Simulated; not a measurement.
Computed with an electronic-structure code on PBE0-D4/def2-TZVP structures; ΔE is electronic, products minus reactants. CCSD(T)/CBS is the MP2 limit (def2-TZVPP, def2-QZVPP) plus CCSD(T) − MP2 in def2-TZVPP, frozen cores. This one scheme is used for every species. DFT in def2-TZVPP. B3LYP here is the variant with VWN-RPA as its local correlation; programs differ in this. One conformer a species, not always the lowest.

`CC[SiH2]N` + H₂O → `CC[SiH2]O` + NH₃  (formal hydrolysis of the Si–N bond)

| level | ΔE (kcal/mol) |
| --- | --- |
| B3LYP-D4 | -10.9 |
| SCS-MP2/def2-QZVPP | -10.8 |
| HF/CBS(def2) | -12.1 |
| CCSD/CBS(def2) | -10.3 |

**Question.** What does CCSD(T)/CBS give? (Estimate.)

**Answer.** The program gave: -10.2 kcal/mol. The listed levels differ from it by -0.7, -0.6, -1.9, -0.1 kcal/mol.

**Question.** What do rigid-rotor, harmonic-oscillator terms from PBE0-D4/def2-TZVP frequencies (298.15 K, 1 bar) make of the CCSD(T)/CBS value? (An estimate is asked.)

**Answer.** The program gave: ΔZPE = +0.7 kcal/mol, ΔH = -9.8 kcal/mol, ΔS = -2 J/(mol·K), ΔG = -9.6 kcal/mol.

Largest T1 diagnostic among the species: 0.010.

In def2-TZVPP, CCSD(T) changes the Hartree–Fock value by +1.4 kcal/mol (the triples alone add +0.1 kcal/mol) and MP2 changes it by +1.6 kcal/mol. Leaving LDA and LC-ωPBE aside and taking each functional with its dispersion term where it has one, the values, not all of them listed here, spread over 2.0 kcal/mol, from B97M-V to revPBE-D4.

CCSD(T)/CBS has its own doubt, a few kJ/mol and more with outer-core shells, so smaller differences from it don't rank the levels.

Wall times of runs on species here (3 to 13 atoms): LC-wPBE/def2-TZVPP single point, 0.75 s on 2 threads; PBE-D4/def2-TZVPP single point (4 runs), 0.25 to 2.4 s each on 2 to 4 threads; PBE0-D4/def2-TZVP relaxation (4 runs), 0.8 to 25 s each on 2 to 4 threads; PBE0-D4/def2-TZVP vibrational analysis (4 runs), 0.8 s to 2.2 min each on 2 to 4 threads. They ran on various AMD EPYC, Arm Neoverse and Intel Xeon processors (where recorded). Some hosts were shared, so the times are rough. The program was a development build.
